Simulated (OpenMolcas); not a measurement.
V4+ with 6 ligands (cyanide (C-bound)) in octahedral coordination (Oh) at 1.96 Å. A charge of +0.333 e stands 2.8 Å behind each ligand. Ligand basis ANO-RCC-VDZP.

```
Program             : OpenMolcas
Method              : CASSCF
Basis               : ANO-RCC-VDZP [5s4p2d1f]
Scalar Hamiltonian  : DKH2, point nucleus
Active space        : 1 electron in 5 orbitals (3d)
State averaging     : 2S+1 = 2 even, 5 roots
Spin-orbit coupling : RASSI with atomic mean-field integrals over the reference wave functions
```

What is the spin-free ground state (labels of O, the rotations of Oh)?

2T2, 3-fold in its orbital part; it has the highest spin that d1 allows.

Where is the first state of the same spin?

2E at 37500 cm-1 above the ground state.

What are the lowest two levels with spin-orbit coupling?

A 4-fold level Γ8, then a 2-fold level 277.0 cm-1 above it. Their leading multiplicities are 2 (100 %) and 2 (100 %).

What is χT at 300 K, and how does it compare with the textbook value?

The lowest level has 2S+1 = 2, for which the spin-only value is χT = S(S+1) / 2 = 0.375 cm3 K/mol (g = 2). The computed 0.401 at 300 K differs by +0.026, through orbital momentum, spin-orbit coupling and any other state in reach. With a threefold ground state the orbital momentum is unquenched, so the spin-only value is not expected to hold.

Which ligand-field parameters describe the states?

The gap between the two states is 10Dq = 37515 cm-1. 

An orbital triplet at a regular site is open to Jahn-Teller coupling, which can distort the site and quench the lowest spin-orbit gaps and is left out. The least metal-like active orbital is 75 % on the metal (Löwdin) and no ligand orbital is active, so the numbers are rough. Ligand-to-metal charge-transfer states are missing. No π* orbital is active, which lowers the field, and the bond length is a model value, so 10Dq can be off either way by tens of per cent, and charge-transfer states below the high d-d states are missing. No measured value stands beside these numbers; the geometry was imposed, not optimised, and the real ion may take another.

Time and hardware: the OpenMolcas run behind this (13 atoms in its input) took 20 s of wall time on one thread of Arm Neoverse V2. Launch command: `OMP_NUM_THREADS=1 MOLCAS_MEM=2457 MOLCAS_PROJECT=a pymolcas a.inp > a.log`. The host was shared with other jobs, which can slow a run.
